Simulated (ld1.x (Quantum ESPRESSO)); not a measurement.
**U (Z = 92): TM pseudisation with PBE, scalar-relativistic reference atom.**

ld1.x (Quantum ESPRESSO) 7.5 input, shortened:

```
&input
   title='U', zed=92., rel=1, dft='PBE', iswitch=3,
   config='[Rn] 5f3 6d1 7s0 7p0'
 /
 &inputp
   pseudotype=2, tm=.true., lloc=0,
   nlcc=.true., new_core_ps=.true., rcore=0.25
 /
4
6P  2  1   6.00   0.00  2.35  2.35  0.0
6D  3  2   1.00   0.00  4.05  4.05  0.0
5F  4  3   3.00   0.00  0.40  0.40  0.0
6S  1  0   2.00   0.00  1.95  1.95  0.0
 &test
   configts(1)='5f3 6s2 6p6 6d1 7s0 7p0'
 /
```

All-electron outer shells of the reference configuration (PBE, scalar-relativistic, ld1.x):

```json
{"shell": "5p", "level (eV)": "-220.28", "outermost node (bohr)": "0.41", "outermost maximum (bohr)": "0.71"}
{"shell": "5d", "level (eV)": "-112.04", "outermost node (bohr)": "0.43", "outermost maximum (bohr)": "0.80"}
{"shell": "6s", "level (eV)": "-60.96", "outermost node (bohr)": "0.78", "outermost maximum (bohr)": "1.35"}
{"shell": "6p", "level (eV)": "-36.28", "outermost node (bohr)": "0.89", "outermost maximum (bohr)": "1.61"}
{"shell": "5f", "level (eV)": "-16.33", "outermost node (bohr)": "0.44", "outermost maximum (bohr)": "1.05"}
{"shell": "7s", "level (eV)": "-14.91", "outermost node (bohr)": "1.73", "outermost maximum (bohr)": "3.21"}
{"shell": "6d", "level (eV)": "-14.18", "outermost node (bohr)": "1.07", "outermost maximum (bohr)": "2.29"}
{"shell": "7p", "level (eV)": "-10.12", "outermost node (bohr)": "2.15", "outermost maximum (bohr)": "4.12"}
```

Problem. Does this generation succeed?

Solution. No. ld1.x (Quantum ESPRESSO) 7.5 stopped with "run_pseudo: Errors in PS-KS equation": the pseudo-atom solver did not find the valence states with the expected number of nodes, which is the usual sign of a ghost state. The 5f radius of 0.40 bohr lies inside the outermost node of the all-electron wave at 0.44 bohr. Before that it printed "Warning: n=4, l=3 expected 0 nodes, found 1".

The calculation behind this lasted 0.98 s of wall time on one thread (processor not recorded).
